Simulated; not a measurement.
`C[CH](C)[GeH]` + `CCCS` → `CCCCS` + `C[CH2][GeH]`  (formal exchange of groups at a C–C bond)

Computed with an electronic-structure code on PBE0-D4/def2-TZVP structures; ΔE is electronic, products minus reactants. CCSD(T)/CBS adds triple-zeta CCSD(T) − MP2 to the extrapolated MP2 energy (def2 sets, frozen cores). Functionals use def2-TZVPP. For Ge outer-core shells are correlated without core-valence functions, which leaves a few kJ/mol of doubt a bond. Scalar relativity is left out up to krypton. One conformer a species, not always the lowest.

```tsv
level	ΔE (kJ/mol)
PBE-D4	0.2
HF/def2-TZVPP	-12.0
```

Problem. What does CCSD(T)/CBS give? (Estimate.)

Solution. Computed: -0.3 kJ/mol. The listed levels differ from it by 0.5, -11.7 kJ/mol.

Largest T1 diagnostic among the species: 0.011.

In def2-TZVPP, CCSD(T) changes the Hartree–Fock value by +11.2 kJ/mol (the triples alone add +1.8 kJ/mol) and MP2 changes it by +13.8 kJ/mol. The D4 term adds +6.1 kJ/mol with B3LYP and +3.1 kJ/mol with PBE0; it sums over pairs of atoms, weighted by their polarisabilities, and B3LYP, whose exchange is more repulsive, gets the larger term.

B3LYP here is the variant with VWN-RPA as its local correlation; programs differ in this.

CCSD(T)/CBS has its own doubt, a few kJ/mol and more with outer-core shells, so smaller differences from it don't rank the levels.

Wall times of runs on species here (9 to 15 atoms): PBE-D4/def2-TZVPP single point (4 runs), 0.7 to 3.8 s each; PBE0-D4/def2-TZVP vibrational analysis (3 runs), 28 s to 4.7 min each. They ran on 4 threads of various AMD EPYC, Arm Neoverse and Intel Xeon processors. The hosts were shared with other jobs. The program was a development build.
